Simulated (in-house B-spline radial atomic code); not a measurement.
Atomic self-consistent-field run: Cf4+. Method: scalar-relativistic (X2C) BP86, spin-polarised, spherical fractional occupations, Fermi nucleus of rms radius 5.84348 fm. Calculated with a radial B-spline atomic code at the basis-set limit.

Command:
```bash
python run_scf.py task.json out
```
Settings (nuclear radius in fm, mass in u):
```
Z                98
configuration    [Rn] 5f8
hamiltonian      x2c
method           b88,p86
spin_polarised   True
nucleus          fermi
rms_radius       5.84348
atomic_mass      251.07959
speed_of_light   137.035999084
```

Output (hartree, bohr):
```
 radial grid: 73 intervals, B-splines of order 8, outer radius 40.8511 bohr

 iter        energy (Eh)    residual
    1      -32931.061841    1.84e+00
    2      -32945.405372    7.89e-01
    3      -32956.484878    1.96e-01
    4      -32957.106491    5.81e-02
    5      -32957.167860    2.68e-02
    6      -32957.179561    4.64e-03
    7      -32957.179723    2.37e-03
    8      -32957.179919    2.31e-04
    9      -32957.179921    9.72e-06
   10      -32957.179921    5.75e-07

 total energy                    -32957.17992
 kinetic                           41905.9722
 electron-nucleus                 -86384.1349
 Hartree                           12071.7300
 exchange-correlation               -550.7472

 orbital      occ     eigenvalue          <r>       <r^2>       <1/r>       r_max
 1s up      1.000     -4957.0374    0.0114142 0.000190912     162.962    0.006098
 1s down    1.000     -4957.0375    0.0114142 0.000190912     162.962    0.006098
 2s up      1.000      -950.8794    0.0508843  0.00314591     39.4246     0.04345
 2s down    1.000      -950.8784    0.0508841  0.00314589     39.4247     0.04345
 2p up      3.000      -779.6599    0.0483926  0.00289285     27.0325     0.03707
 2p down    3.000      -779.6589    0.0483924  0.00289281     27.0326     0.03707
 3s up      1.000      -246.2382     0.133567   0.0205925     13.7272      0.1244
 3s down    1.000      -246.2068      0.13356   0.0205905     13.7284      0.1244
 3p up      3.000      -199.1810     0.138625   0.0224302     10.5071      0.1279
 3p down    3.000      -199.1482     0.138617   0.0224279     10.5079      0.1279
 3d up      5.000      -158.8433     0.127723   0.0190688     9.37647      0.1053
 3d down    5.000      -158.8172     0.127712   0.0190656     9.37724      0.1053
 4s up      1.000       -66.2722     0.288755   0.0943055     5.74768      0.2764
 4s down    1.000       -66.2525     0.288784   0.0943195     5.74625      0.2764
 4p up      3.000       -50.8295     0.312184    0.110843     4.63712      0.2967
 4p down    3.000       -50.8130     0.312186    0.110835     4.63648      0.2968
 4d up      5.000       -35.6619     0.324768    0.121367     4.09637      0.3008
 4d down    5.000       -35.6437     0.324724    0.121315     4.09622      0.3008
 5s up      1.000       -16.4607     0.590435    0.389881     2.54764      0.5652
 5s down    1.000       -16.3663     0.589114    0.388182     2.55612      0.5644
 5p up      3.000       -11.5122     0.663978    0.494873      2.0901      0.6279
 5p down    3.000       -11.3927     0.662295    0.492509      2.0976      0.6266
 4f up      7.000       -20.6367     0.315949    0.116132     3.73908      0.2579
 4f down    7.000       -20.6073     0.315866    0.116031     3.73919       0.258
 5d up      5.000        -6.4118     0.771084    0.674532     1.73052      0.7048
 5d down    5.000        -6.2716     0.769548    0.672417     1.73624      0.7028
 6s up      1.000        -3.7056      1.26938     1.79568     1.07837       1.175
 6s down    1.000        -3.5864      1.28056     1.82825     1.06604        1.18
 6p up      3.000        -2.4581       1.5358     2.63544    0.848138       1.394
 6p down    3.000        -2.3717      1.55757     2.71135    0.833182       1.406
 5f up      7.000        -1.8501      1.07466     1.37128     1.21911      0.8587
 5f down    1.000        -1.7138      1.09342     1.42977     1.20537      0.8578

 Slater integrals (Eh)
   F0(6p up,6p up)               0.585409
   F2(6p up,6p up)               0.322006
   F0(6p up,6p down)             0.581359
   F2(6p up,6p down)             0.319875
   F0(6p up,5f up)               0.664044
   F2(6p up,5f up)               0.293340
   G2(6p up,5f up)               0.183611
   G4(6p up,5f up)               0.138028
   F0(6p up,5f down)             0.660734
   F2(6p up,5f down)             0.293171
   F0(6p down,6p down)           0.577411
   F2(6p down,6p down)           0.317886
   F0(6p down,5f up)             0.657358
   F2(6p down,5f up)             0.288441
   F0(6p down,5f down)           0.654145
   F2(6p down,5f down)           0.288389
   G2(6p down,5f down)           0.183836
   G4(6p down,5f down)           0.137178
   F0(5f up,5f up)               0.843778
   F2(5f up,5f up)               0.423567
   F4(5f up,5f up)               0.278001
   F6(5f up,5f up)               0.204619
   F0(5f up,5f down)             0.837183
   F2(5f up,5f down)             0.418630
   (list cut)
```


One-electron X2C: radii and densities carry no picture-change correction, so inner-shell <1/r> comes out high (for 1s by about 2 % at Z = 33, 5 % at 54, 10 % at 75, 30 % at 118) and <r> low.

Run time: the run behind this took 0.27 s of wall time on one thread (processor not recorded).
